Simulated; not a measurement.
An input meant for LaMe3 (C₃H₉La) (charge 0, singlet).

```yaml
crystal:
  periodic: [false, false, false]
  atoms:
    - {symbol: La, position_ang: [0.020239, 0.009485, 2.261823]}
    - {symbol: C, position_ang: [5.037805, 0.062061, 0.055609]}
    - {symbol: H, position_ang: [5.481749, -1.981661, -1.194553]}
    - {symbol: H, position_ang: [6.825695, 0.281767, 1.700427]}
    - {symbol: H, position_ang: [5.293240, 1.915740, -1.505136]}
    - {symbol: C, position_ang: [-2.569992, 4.329474, 0.102648]}
    - {symbol: H, position_ang: [-3.666366, 5.746474, 1.758430]}
    - {symbol: H, position_ang: [-4.298424, 3.616121, -1.460381]}
    - {symbol: H, position_ang: [-1.038384, 5.759313, -1.142099]}
    - {symbol: C, position_ang: [-2.463152, -4.388971, 0.136739]}
    - {symbol: H, position_ang: [-4.487862, -3.769346, -1.069286]}
    - {symbol: H, position_ang: [-3.119124, -6.042722, 1.807039]}
    - {symbol: H, position_ang: [-1.015445, -5.537757, -1.451260]}
basis:
  gaussian: {orbitals: def2-SVPD}
hamiltonian: {xc: {name: PBE0}}
scf: {omitted_lower_state_checks: [starts]}
output: {forces: true}
```

```sh
$ dft run in.yaml --threads 4 --pin off --events-out ev --progress --plain --max-ram 3916MiB
```

Shortened log:

```
Functional definition: PBE0
1403 factors; their error is unknown
mean field evaluation 1: about -4044.3644 eV, gradient 2.5e1 eV
mean field evaluation 2: about -3257.1639 eV, gradient 2.4e2 eV
mean field evaluation 4: about -3287.8888 eV, gradient 2.4e2 eV
mean field evaluation 8: about -4056.6870 eV, gradient 4.1e0 eV
mean field evaluation 16: about -4057.0345 eV, gradient 3.8e-1 eV
mean field -4057.05521488 eV, -149.0940291759 hartree, gradient 7.9e-6 eV, S^2 0.000000; 0 other end points of the search recorded, 0 dependent functions left out
reference -4057.05530643 eV, -149.0940325403 hartree; 19, 19 occupied and 148, 148 virtual orbitals, 1403 factors
Total energy: -4057.05530643 eV, -149.0940325403 hartree
Atom 0 at     0.020239     0.009485     2.261823 Å, force     0.004939    -0.001012    -0.264861 eV/Å
Atom 1 at     5.037805     0.062061     0.055609 Å, force     1.862128     0.022590    -0.879409 eV/Å
Atom 2 at     5.481749    -1.981661    -1.194553 Å, force    -0.351819     1.779945     1.074223 eV/Å
Atom 3 at     6.825695     0.281767     1.700427 Å, force    -1.522548    -0.191231    -1.444255 eV/Å
Atom 4 at     5.293240     1.915740    -1.505136 Å, force    -0.188121    -1.613426     1.344023 eV/Å
Atom 5 at    -2.569992     4.329474     0.102648 Å, force    -0.960762     1.614886    -0.883723 eV/Å
Atom 6 at    -3.666366     5.746474     1.758430 Å, force     0.933688    -1.201599    -1.441007 eV/Å
Atom 7 at    -4.298424     3.616121    -1.460381 Å, force     1.478730     0.640524     1.340062 eV/Å
Atom 8 at    -1.038384     5.759313    -1.142099 Å, force    -1.351963    -1.215103     1.070455 eV/Å
Atom 9 at    -2.463152    -4.388971     0.136739 Å, force    -0.912671    -1.652134    -0.863932 eV/Å
Atom 10 at    -4.487862    -3.769346    -1.069286 Å, force     1.735227    -0.559615     1.031590 eV/Å
Atom 11 at    -3.119124    -6.042722     1.807039 Å, force     0.552434     1.405215    -1.453068 eV/Å
Atom 12 at    -1.015445    -5.537757    -1.451260 Å, force    -1.279261     0.970958     1.369902 eV/Å
Dipole moment:    -0.107107     0.008058     2.305185 e Å
Checks for a lower state left out: starts
```

In this input the geometry is stretched to more than twice its size. Self-consistency was reached. The result belongs to that input, not to the species as meant.

In the def2 sets La takes a core potential; there is no spin–orbit coupling.

Timing: the run behind this (13 atoms in its input) took 9.5 s of wall time on 4 threads of Arm Neoverse V2. The host was shared with other jobs. The program was a development build.
